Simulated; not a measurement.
Cu(PH3)(SeMe) (CH₆CuPSe), relaxed as a singlet with RKS r2SCAN-D4/def2-SVP, starting from the GFN2-xTB geometry. Force threshold 0.02 eV/Å.

The relaxation made no stability test and no search for a lower SCF solution.

Start:

Cartesian coordinates in Å:
```
Cu -0.418 -0.814 0.228
P 0.954 -2.281 -0.718
H 1.234 -2.226 -2.068
H 0.712 -3.639 -0.682
H 2.271 -2.366 -0.312
Se -1.788 0.773 1.207
C -0.859 2.418 0.655
H 0.154 2.404 1.049
H -1.411 3.255 1.070
H -0.849 2.475 -0.430
```

Question: Estimate the energy that the relaxation releases and the steps that it takes.

Answer: 12.5 kJ/mol, in 6 steps; 12 s on 4 threads of Intel Xeon Platinum 8259CL on a shared host. The force fell under the threshold at step 5, but the optimiser went on. No frequencies were taken in this run, so the end may be a saddle point.

Question: Does the start keep its bonding?

Answer: By distances, no bond broke or formed. The bond that changes most is Cu1–Se6, from 2.31 to 2.24 Å (atoms count from 1).

Question: Predict the relaxed structure.

Answer: 
```xyz
10

Cu   -0.350   -0.765    0.206
P     0.953   -2.228   -0.706
H     1.210   -2.203   -2.106
H     0.597   -3.602   -0.615
H     2.307   -2.367   -0.289
Se   -1.756    0.690    1.178
C    -0.855    2.371    0.650
H     0.164    2.422    1.055
H    -1.443    3.199    1.071
H    -0.826    2.481   -0.443
```
Bond lengths: 1 × Cu–P 2.16 Å; 1 × C–Se 1.98 Å; 1 × Cu–Se 2.24 Å; 3 × H–P 1.42 Å; 3 × C–H 1.10 Å.
